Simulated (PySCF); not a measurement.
## Correlation energy of Fm⁹⁸⁺ (fermium, charge +98)

1s2, closed-shell 1S. All numbers are calculated (PySCF 2.14, no relativity, point nucleus, in an uncontracted even-tempered set (15 s from 400 bohr⁻², ratio 2.2; 7 p from 600 bohr⁻², ratio 2.4; 4 d from 1800 bohr⁻², ratio 2.4; 3 f from 2700 bohr⁻², ratio 2.4; 3 g from 4000 bohr⁻², ratio 2.4)). Frozen: nothing; 2 electrons correlated; the 11 highest virtual orbitals of each spin left out.

With two correlated electrons CCSD is exact within the correlated space (frozen core and kept virtual orbitals).

| level | correlation energy (mhartree) |
| --- | --- |
| CCSD | -45.87 |

Diagnostics: T1 = 2.1e-07, D1 = 0.0000, largest double amplitude 0.000.

A non-relativistic calculation at this Z misses sizeable relativistic shifts.

Cost of the coupled-cluster step: of the order of 4 core-seconds, for 2 correlated electrons.

Iterations:

```
CC2 = 0
CCSD nocc = 1, nmo = 93
frozen orbitals [93, 94, 95, 96, 97, 98, 99, 100, 101, 102, 103]
max_cycle = 100
direct = 0
conv_tol = 1e-08
conv_tol_normt = 1e-06
diis_space = 8
diis_start_cycle = 0
Init t2, MP2 energy = -9937.65250009781  E_corr(MP2) -0.0457483408772798
Init E_corr(CCSD) = -0.0457483408772798
cycle = 1  E_corr(CCSD) = -0.0458674262025338  dE = -0.000119085325  norm(t1,t2) = 5.3627e-06
cycle = 2  E_corr(CCSD) = -0.0458680612283636  dE = -6.3502583e-07  norm(t1,t2) = 3.12853e-08
cycle = 3  E_corr(CCSD) = -0.0458680628939888  dE = -1.6656252e-09  norm(t1,t2) = 1.98748e-10
CCSD converged
E(CCSD) = -9937.652619819824  E_corr = -0.04586806289398885
```

At this charge a non-relativistic calculation is a model, useful for the Z dependence of the correlation energy.
